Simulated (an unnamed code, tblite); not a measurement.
Cost and result up the ladder for [Fe(1,2-C2B9H11)2]2- (C₄H₂₂B₁₈Fe²⁻) (45 atoms). Charge -2, multiplicity 1. Geometry: r2SCAN-D4/def2-SVP.

```xyz
45

Fe    0.0011   -0.0014   -0.0021
C    -0.0326    0.2641   -2.0037
B    -0.7305    1.9621    0.0343
B    -1.8687    2.2442   -2.6245
B    -0.6488    2.8928   -1.5031
B    -0.1686    1.7888   -2.7912
B    -2.7035    0.9065   -1.7841
C     0.4029    1.5883   -1.1800
B    -1.4178    0.5555   -2.9576
B    -2.0142    0.7377   -0.1267
B    -1.4986   -0.3740   -1.4192
B    -2.2243    2.3631   -0.8776
H     0.7581   -0.3322   -2.4642
H    -0.4136    2.6131    1.0040
H    -2.3866    2.9411   -3.4710
H    -0.1965    4.0144   -1.5225
H     0.6251    2.0664   -3.6567
H    -3.8588    0.6360   -2.0426
H     1.4676    1.8250   -1.1223
H    -1.5191   -0.0055   -4.0244
H    -2.7775    0.4282    0.7745
H    -1.7791   -1.5402   -1.5805
H    -3.0226    3.1778   -0.4605
C    -0.4023   -1.5890    1.1779
B     1.4999    0.3733    1.4145
B     1.8665   -2.2413    2.6282
B     1.4155   -0.5514    2.9552
B     0.1662   -1.7847    2.7905
B     2.2254   -2.3661    0.8823
C     0.0323   -0.2625    1.9990
B     0.6485   -2.8928    1.5066
B     2.0167   -0.7425    0.1262
B     0.7330   -1.9664   -0.0334
B     2.7034   -0.9068    1.7852
H    -1.4670   -1.8255    1.1191
H     1.7808    1.5398    1.5728
H     2.3829   -2.9361    3.4773
H     1.5149    0.0132    4.0203
H    -0.6293   -2.0591    3.6554
H     3.0243   -3.1824    0.4698
H    -0.7589    0.3354    2.4565
H     0.1957   -4.0142    1.5287
H     2.7825   -0.4361   -0.7741
H     0.4172   -2.6205   -1.0015
H     3.8585   -0.6360    2.0450
```

The unnamed code on 2 threads of AMD EPYC 7R13 on a shared host and a share (18 GiB) of an NVIDIA H100 80GB HBM3; xTB runs through tblite. Times are rough, summed over both states, and most runs start from the orbitals of an earlier one. No level here is sound enough to serve as a yardstick. The other state is a triplet at its own geometry.

The xTB rows come from tblite. Correlated methods freeze 27 core orbitals; core or outer-core shells of Fe are correlated, in sets that lack core-valence functions. The rows differ in basis, and correlated rows in double-zeta sets carry the largest basis error. Single mean-field runs in def2-TZVP are fitted with def2-universal-jkfit. A multiply charged anion in the gas phase is held together partly by the finite basis. Removing one electron lowers the energy by 0.21 eV at PBE0-D4/def2-TZVP, so it isn't bound. HOMO above LUMO, or a gap near zero within one spin, warns that the state may not be the lowest or that an electron is smeared out.

Run but left out: HF/STO-3G, BHLYP-D4/def2-TZVP (singlet: restricted singlet, unstable in another Hartree–Fock run and untested here); HF/def2-SVP, MP2/def2-SVP (singlet: restricted singlet, unstable towards broken spin symmetry).

Correlated methods converge slowly with the basis, most of all in double-zeta sets.

xTB has no spin-polarisation term.

| level | functions | wall time |
| --- | --- | --- |
| GFN2-xTB | 119 | – |
| GFN1-xTB | 141 | – |
| LDA (SPW92)/def2-TZVP | 859 | 20 s |
| PBE-D4/def2-TZVP (with forces) | 859 | 21 s |
| revPBE-D4/def2-TZVP | 859 | 23 s |
| RPA@PBE/def2-SVP | 449 | 24 s |
| r2SCAN-D4/def2-TZVP (with forces) | 859 | 34 s |
| PBE0-D4/def2-TZVP | 859 | 34 s |

**Question.** Estimate what each level gives for the triplet − singlet (eV).

**Answer.** 
```json
{"level": "GFN2-xTB", "triplet − singlet (eV)": "3.53", "remarks": "–"}
{"level": "GFN1-xTB", "triplet − singlet (eV)": "0.81", "remarks": "–"}
{"level": "LDA (SPW92)/def2-TZVP", "triplet − singlet (eV)": "1.75", "remarks": "HOMO above zero (singlet), HOMO above zero (triplet), gap within one spin near zero (triplet), restricted SCF unstable in HF (singlet)"}
{"level": "PBE-D4/def2-TZVP (with forces)", "triplet − singlet (eV)": "1.27", "remarks": "HOMO above zero (singlet), HOMO above zero (triplet), restricted SCF unstable in HF (singlet)"}
{"level": "revPBE-D4/def2-TZVP", "triplet − singlet (eV)": "1.28", "remarks": "HOMO above zero (singlet), HOMO above zero (triplet), restricted SCF unstable in HF (singlet)"}
{"level": "RPA@PBE/def2-SVP", "triplet − singlet (eV)": "0.88", "remarks": "–"}
{"level": "r2SCAN-D4/def2-TZVP (with forces)", "triplet − singlet (eV)": "0.90", "remarks": "HOMO above zero (singlet), HOMO above zero (triplet), restricted SCF unstable in HF (singlet)"}
{"level": "PBE0-D4/def2-TZVP", "triplet − singlet (eV)": "0.53", "remarks": "HOMO above zero (singlet), HOMO above zero (triplet), restricted SCF unstable in HF (singlet)"}
```
